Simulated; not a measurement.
**Molecular dynamics of ClH6N3Si**

Input file:

```yaml
crystal:
  periodic: [false, false, false]
  atoms:
    - { symbol: Si, position_ang: [0.010237, -0.007456, -0.245663] }
    - { symbol: Cl, position_ang: [0.144915, -0.104525, 1.900567] }
    - { symbol: "N", position_ang: [1.600974, -0.120268, -0.923526] }
    - { symbol: H, position_ang: [2.280217, -0.670022, -0.359795] }
    - { symbol: H, position_ang: [2.036932, 0.806274, -1.103479] }
    - { symbol: "N", position_ang: [-0.714488, 1.49794, -0.706515] }
    - { symbol: H, position_ang: [-1.744232, 1.435708, -0.83574] }
    - { symbol: H, position_ang: [-0.538987, 2.286557, -0.051553] }
    - { symbol: "N", position_ang: [-0.962516, -1.322023, -0.81876] }
    - { symbol: H, position_ang: [-1.699816, -1.641348, -0.158314] }
    - { symbol: H, position_ang: [-0.407436, -2.160836, -1.081321] }
basis:
  gaussian: { orbitals: STO-3G }
hamiltonian:
  xc: pbe0
md:
  timestep: 0.5
  n_steps: 250
  ensemble: nve
  temperature: 300.0
  initial_velocities: maxwell_boltzmann
  seed: 215766
```

Run as:

```bash
$ dft run input.yaml --threads 1 --pin off --max-ram 2048MiB --backend cpu --events-out ev --progress --plain --runs-dir out
```

It starts from a relaxed structure.

Output, in part (one step line in 9, the closing report, with atoms numbered from 0):

```
md step     0: t =     0.00 fs  T =   300.0 K  F+E_penalty+E_count = -24672.10867269 eV  E_kin = 0.349002 eV  conserved = -24671.75967070 eV  (21 SCF iters)
md step     9: t =     4.50 fs  T =   218.9 K  F+E_penalty+E_count = -24672.01396039 eV  E_kin = 0.254673 eV  conserved = -24671.75928755 eV  (25 SCF iters)
md step    18: t =     9.00 fs  T =   197.0 K  F+E_penalty+E_count = -24671.98864884 eV  E_kin = 0.229163 eV  conserved = -24671.75948607 eV  (26 SCF iters)
md step    27: t =    13.50 fs  T =   169.7 K  F+E_penalty+E_count = -24671.95659829 eV  E_kin = 0.197393 eV  conserved = -24671.75920553 eV  (26 SCF iters)
md step    36: t =    18.00 fs  T =   184.2 K  F+E_penalty+E_count = -24671.97374182 eV  E_kin = 0.214229 eV  conserved = -24671.75951267 eV  (26 SCF iters)
md step    45: t =    22.50 fs  T =   105.6 K  F+E_penalty+E_count = -24671.88191877 eV  E_kin = 0.122855 eV  conserved = -24671.75906345 eV  (26 SCF iters)
md step    54: t =    27.00 fs  T =   135.4 K  F+E_penalty+E_count = -24671.91689430 eV  E_kin = 0.157517 eV  conserved = -24671.75937768 eV  (25 SCF iters)
md step    63: t =    31.50 fs  T =   119.4 K  F+E_penalty+E_count = -24671.89792364 eV  E_kin = 0.138888 eV  conserved = -24671.75903526 eV  (25 SCF iters)
md step    72: t =    36.00 fs  T =   150.1 K  F+E_penalty+E_count = -24671.93394210 eV  E_kin = 0.174620 eV  conserved = -24671.75932169 eV  (24 SCF iters)
md step    81: t =    40.50 fs  T =   105.4 K  F+E_penalty+E_count = -24671.88157727 eV  E_kin = 0.122570 eV  conserved = -24671.75900753 eV  (24 SCF iters)
md step    90: t =    45.00 fs  T =   135.3 K  F+E_penalty+E_count = -24671.91663917 eV  E_kin = 0.157394 eV  conserved = -24671.75924501 eV  (24 SCF iters)
md step    99: t =    49.50 fs  T =   139.6 K  F+E_penalty+E_count = -24671.92155321 eV  E_kin = 0.162398 eV  conserved = -24671.75915558 eV  (26 SCF iters)
md step   108: t =    54.00 fs  T =   151.1 K  F+E_penalty+E_count = -24671.93516957 eV  E_kin = 0.175833 eV  conserved = -24671.75933698 eV  (26 SCF iters)
md step   117: t =    58.50 fs  T =   113.0 K  F+E_penalty+E_count = -24671.89060700 eV  E_kin = 0.131444 eV  conserved = -24671.75916254 eV  (26 SCF iters)
md step   126: t =    63.00 fs  T =   141.5 K  F+E_penalty+E_count = -24671.92399318 eV  E_kin = 0.164618 eV  conserved = -24671.75937544 eV  (26 SCF iters)
md step   135: t =    67.50 fs  T =   155.4 K  F+E_penalty+E_count = -24671.94012693 eV  E_kin = 0.180745 eV  conserved = -24671.75938236 eV  (26 SCF iters)
md step   144: t =    72.00 fs  T =   152.4 K  F+E_penalty+E_count = -24671.93683806 eV  E_kin = 0.177346 eV  conserved = -24671.75949227 eV  (25 SCF iters)
md step   153: t =    76.50 fs  T =   119.2 K  F+E_penalty+E_count = -24671.89805060 eV  E_kin = 0.138692 eV  conserved = -24671.75935905 eV  (25 SCF iters)
md step   162: t =    81.00 fs  T =   153.6 K  F+E_penalty+E_count = -24671.93813333 eV  E_kin = 0.178634 eV  conserved = -24671.75949960 eV  (24 SCF iters)
md step   171: t =    85.50 fs  T =   167.6 K  F+E_penalty+E_count = -24671.95454376 eV  E_kin = 0.194974 eV  conserved = -24671.75956945 eV  (25 SCF iters)
md step   180: t =    90.00 fs  T =   139.6 K  F+E_penalty+E_count = -24671.92192427 eV  E_kin = 0.162371 eV  conserved = -24671.75955355 eV  (26 SCF iters)
md step   189: t =    94.50 fs  T =   101.6 K  F+E_penalty+E_count = -24671.87764180 eV  E_kin = 0.118191 eV  conserved = -24671.75945065 eV  (26 SCF iters)
md step   198: t =    99.00 fs  T =   132.5 K  F+E_penalty+E_count = -24671.91372334 eV  E_kin = 0.154169 eV  conserved = -24671.75955436 eV  (25 SCF iters)
md step   207: t =   103.50 fs  T =   161.5 K  F+E_penalty+E_count = -24671.94741042 eV  E_kin = 0.187899 eV  conserved = -24671.75951187 eV  (26 SCF iters)
md step   216: t =   108.00 fs  T =   154.2 K  F+E_penalty+E_count = -24671.93882871 eV  E_kin = 0.179336 eV  conserved = -24671.75949287 eV  (26 SCF iters)
md step   225: t =   112.50 fs  T =   167.9 K  F+E_penalty+E_count = -24671.95463974 eV  E_kin = 0.195282 eV  conserved = -24671.75935801 eV  (26 SCF iters)
md step   234: t =   117.00 fs  T =   217.4 K  F+E_penalty+E_count = -24672.01236600 eV  E_kin = 0.252878 eV  conserved = -24671.75948808 eV  (25 SCF iters)
md step   243: t =   121.50 fs  T =   206.5 K  F+E_penalty+E_count = -24671.99966810 eV  E_kin = 0.240273 eV  conserved = -24671.75939512 eV  (26 SCF iters)
md step   250: t =   125.00 fs  T =   152.6 K  F+E_penalty+E_count = -24671.93654656 eV  E_kin = 0.177567 eV  conserved = -24671.75898005 eV  (22 SCF iters)
Total energy: -24671.93656717 eV, -906.6769456044 hartree
Atom 0 at    -0.003015     0.014210    -0.238941 Å, force     2.010175     0.367420     0.626743 eV/Å
Atom 1 at     0.177748    -0.195056     1.904492 Å, force    -0.139406     0.112440    -0.376493 eV/Å
Atom 2 at     1.614807     0.026648    -0.906480 Å, force    -0.991128     0.030027    -0.093945 eV/Å
Atom 3 at     2.339564    -0.616835    -0.551461 Å, force    -0.007944    -0.093351     0.277790 eV/Å
Atom 4 at     2.018354     0.972941    -0.983903 Å, force     0.258370     0.175394    -0.035113 eV/Å
Atom 5 at    -0.739762     1.420201    -0.855881 Å, force    -0.002917     1.095929     0.164117 eV/Å
Atom 6 at    -1.763465     1.480028    -0.686821 Å, force     0.084429     0.047827     0.018455 eV/Å
Atom 7 at    -0.308665     2.326563    -0.559566 Å, force    -0.279075    -0.242402    -0.206524 eV/Å
Atom 8 at    -1.025737    -1.240433    -0.643848 Å, force    -0.874143    -1.086149    -0.088718 eV/Å
Atom 9 at    -1.088874    -1.516792    -1.619729 Å, force    -0.099745     0.080883    -1.027801 eV/Å
Atom 10 at    -1.018229    -2.104414    -0.105900 Å, force     0.041385    -0.488018     0.741489 eV/Å
Dipole moment:     0.095387     0.087581    -0.405041 e Å
```

All steps were run. The conserved energy stayed within 0.12 meV per atom of its start (net change 0.063 meV per atom), so the integration is sound. Over the second half the temperature averaged 0.48 of the 300 K drawn at the start: a run that starts near a minimum puts about half its kinetic energy into the potential. A run of 0.12 ps of so small a system gives no equilibrium averages. Limits of this set-up: minimal basis.

The same pairs are bonded in the first frame and the last. Pairs count as bonded within 1.25 times the sum of covalent radii (0.12 Å more for H–H).

Last frame:

```xyz
11
Properties=species:S:1:pos:R:3
Si -0.003 0.014 -0.239
Cl 0.178 -0.195 1.905
N 1.615 0.027 -0.906
H 2.340 -0.617 -0.551
H 2.018 0.973 -0.984
N -0.740 1.420 -0.856
H -1.764 1.480 -0.687
H -0.309 2.327 -0.560
N -1.026 -1.240 -0.644
H -1.089 -1.517 -1.620
H -1.018 -2.104 -0.106
```

Time of the run: 7.6 min on 1 thread of AMD EPYC 7B13 (Zen 3), on a shared host, peak memory 0.12 GiB.
